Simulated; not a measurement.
All-electron atom: Nb+ in [Kr] 4d3.75 4f0.25 (fractional occupations, a model configuration). Calculated with a radial shooting solver on a logarithmic mesh with Libxc functionals: Dirac Kohn-Sham, PBE, spin-unpolarised, spherical densities, point nucleus; open shells fill j = l - 1/2 first.

X-ray form factor f0, the Fourier transform of the density (f0(0) = 40):

sin(theta)/lambda (1/angstrom)  f0 (electrons)
0.05                                    39.081
0.1                                     37.324
0.15                                    34.953
0.2                                     32.413
0.25                                    29.966
0.3                                     27.742
0.4                                     24.083
0.5                                     21.326
0.6                                     19.141
0.8                                     15.525
1                                       12.433
1.25                                     9.456
1.5                                      7.539
2                                        5.690

Time and hardware: the run behind this took 0.15 s on one thread of Arm Neoverse V2. The host was shared with other jobs.
